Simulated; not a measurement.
The numbers below are computed, except where a source is named.
All-electron atom: Tl V in [Kr] 4d10 4f14 5s1 5p6 5d9 6d1 (not the ground configuration).

Code: a radial shooting solver on a logarithmic mesh with Libxc functionals. Model: scalar-relativistic Kohn-Sham, LDA (Slater exchange, Perdew-Wang correlation), spin-polarised, spherical densities, point nucleus; open shells are filled with parallel spins first (spin-orbit coupling, left out, can overturn this in heavy ions).

Energy parts (eV):
| part | energy |
|---|---|
| total | -550353.86 |
| kinetic | 619928.27 |
| electron-nucleus | -1368507.87 |
| Hartree | 208162.63 |
| exchange-correlation | -9936.89 |

Orbitals (lengths in bohr, moments of r in powers of bohr; r(max) is where P^2 peaks):
| orbital | occ. | eigenvalue (eV) | <r^4> | r(max) |
|---|---|---|---|---|
| 1s up | 1 | -85632.89 | 3.759e-07 | 0.01003 |
| 1s down | 1 | -85632.63 | 3.759e-07 | 0.01003 |
| 2s up | 1 | -15297.92 | 0.00005454 | 0.05816 |
| 2s down | 1 | -15297.64 | 0.00005454 | 0.05816 |
| 2p up | 3 | -13169.16 | 0.00004492 | 0.04833 |
| 2p down | 3 | -13168.91 | 0.00004492 | 0.04833 |
| 3s up | 1 | -3697.113 | 0.001964 | 0.1640 |
| 3s down | 1 | -3696.891 | 0.001963 | 0.1640 |
| 3p up | 3 | -3084.622 | 0.002179 | 0.1639 |
| 3p down | 3 | -3084.396 | 0.002179 | 0.1639 |
| 3d up | 5 | -2449.581 | 0.001672 | 0.1334 |
| 3d down | 5 | -2449.332 | 0.001672 | 0.1334 |
| 4s up | 1 | -871.2826 | 0.04326 | 0.3689 |
| 4s down | 1 | -870.8905 | 0.04322 | 0.3690 |
| 4p up | 3 | -670.4601 | 0.05806 | 0.3891 |
| 4p down | 3 | -670.0326 | 0.05795 | 0.3891 |
| 4d up | 5 | -435.1874 | 0.07859 | 0.3955 |
| 4d down | 5 | -434.6800 | 0.07830 | 0.3954 |
| 4f up | 7 | -174.5531 | 0.1335 | 0.3572 |
| 4f down | 7 | -173.9345 | 0.1321 | 0.3571 |
| 5s up | 1 | -189.5433 | 1.014 | 0.8037 |
| 5s down | 0 | -187.8258 | 1.016 | 0.8032 |
| 5p up | 3 | -133.2692 | 1.753 | 0.8961 |
| 5p down | 3 | -131.5901 | 1.767 | 0.8962 |
| 5d up | 5 | -68.9943 | 5.059 | 1.076 |
| 5d down | 4 | -67.5713 | 5.139 | 1.079 |
| 6d up | 1 | -25.2811 | 181.0 | 2.968 |
| 6d down | 0 | -24.0267 | 192.9 | 2.977 |

The highest occupied level is 6d up at -25.281 eV. The configuration is held as typed, so some empty levels lie below it. Summed over all electrons, <r^2> = 42.95 bohr^2, which gives a Langevin (diamagnetic) susceptibility term of -34 x 10^-6 cm^3/mol. The density falls to 0.001 e/bohr^3 at r = 4.16 bohr. Spin moment in Bohr magnetons: 3.

The calculation behind this took 0.35 s of wall time on one thread (processor not recorded).
